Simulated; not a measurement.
Species: Si29H24(OH)12 nanodot, groups spread as far apart as possible, charge 0, multiplicity 1, gas phase. Level: PBE0-D3(BJ)/def2-SVP // PBE-D3(BJ)/def2-SVP.  1 Ha = 27.2114 eV.

```csv
state (all at the geometry of the parent),total energy (Ha)
"parent, N electrons",-9312.97330
N − 1 electrons,-9312.69501
N + 1 electrons,-9313.03723
```

### Question
Work out the vertical ionisation energy, the vertical electron affinity, and from them the chemical potential μ = −(IE + EA)/2, the hardness η = IE − EA and the electrophilicity μ²/(2η).

### Answer
IE = E(N − 1) − E(N) = 0.27829 Ha = 7.57 eV. EA = E(N) − E(N + 1) = 0.06393 Ha = 1.74 eV. Both are measured against an electron at rest far away. Fundamental gap IE − EA = 5.83 eV. The basis has no diffuse functions, which puts the anion too high, so the affinity is too small and the gap too large. μ = −(7.57 + 1.74)/2 = -4.66 eV. η = 5.83 eV. μ²/(2η) = 1.86 eV.
